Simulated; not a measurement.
Values are calculated unless marked as measured or tabulated.
The californium anion Cf-, 99 electrons, occupied as [Rn] 5f11 7s2. Level of theory: scalar-relativistic Kohn-Sham, PBE, spin-polarised, spherical densities, finite nucleus; open shells are filled with parallel spins first (spin-orbit coupling, left out, can overturn this in heavy ions); Fermi nuclear charge, rms radius 5.84 fm (estimated from 0.836 A^(1/3) + 0.57 fm); hard spherical wall at 12 bohr (a radial shooting solver on a logarithmic mesh with Libxc functionals).

Normalised radial functions P(r) = r R(r), r in bohr:

r	6s down	6p up
0.002157	0.1208	0.0091
0.002531	0.1282	0.0116
0.00297	0.1346	0.0148
0.003486	0.1395	0.0189
0.00409	0.1422	0.0240
0.0048	0.1418	0.0303
0.005633	0.1374	0.0382
0.006558	0.1287	0.0472
0.007696	0.1137	0.0585
0.009031	0.0917	0.0719
0.0106	0.0623	0.0872
0.01244	0.0251	0.1042
0.01459	-0.0189	0.1222
0.01713	-0.0678	0.1399
0.0201	-0.1178	0.1554
0.02359	-0.1634	0.1660
0.02768	-0.1970	0.1679
0.03248	-0.2101	0.1573
0.03812	-0.1940	0.1301
0.04473	-0.1428	0.0838
0.05249	-0.0565	0.0188
0.0616	0.0556	-0.0596
0.07229	0.1727	-0.1398
0.08483	0.2638	-0.2039
0.09955	0.2936	-0.2304
0.1168	0.2355	-0.2004
0.1371	0.0867	-0.1068
0.1609	-0.1188	0.0364
0.1888	-0.3115	0.1909
0.2216	-0.4056	0.3005
0.26	-0.3370	0.3111
0.3051	-0.1031	0.1964
0.358	0.2190	-0.0204
0.4202	0.4932	-0.2658
0.4931	0.5829	-0.4397
0.5786	0.4191	-0.4574
0.679	0.0395	-0.2894
0.7968	-0.4251	0.0217
0.9351	-0.8179	0.3813
1.089	-1.0239	0.6744
1.278	-1.0382	0.8629
1.499	-0.8888	0.9052
1.759	-0.6575	0.8224
2.065	-0.4234	0.6620
2.423	-0.2371	0.4769
2.843	-0.1146	0.3082
3.336	-0.0472	0.1784
3.915	-0.0163	0.0920
4.595	-0.0046	0.0417
5.392	-0.0010	0.0164
6.328	-0.0002	0.0054
7.425	0.0000	0.0015
8.714	0.0000	0.0003
10.23	0.0000	0.0001
12	0.0000	0.0000

6s down: eigenvalue -47.173 eV, 5 radial nodes at r = 0.0137, 0.0571, 0.147, 0.322, 0.689 bohr, <r> = 1.31 bohr, 90 % of the charge inside 1.88 bohr. 6p up: eigenvalue -17.236 eV, 4 radial nodes at r = 0.0546, 0.155, 0.353, 0.789 bohr, <r> = 1.68 bohr, 90 % of the charge inside 2.45 bohr.

Empty levels of this run are not shown, since the potential may be unsettled where no density lies.

Run time: the run behind this took 1.3 s (wall time) on one thread (processor not recorded).
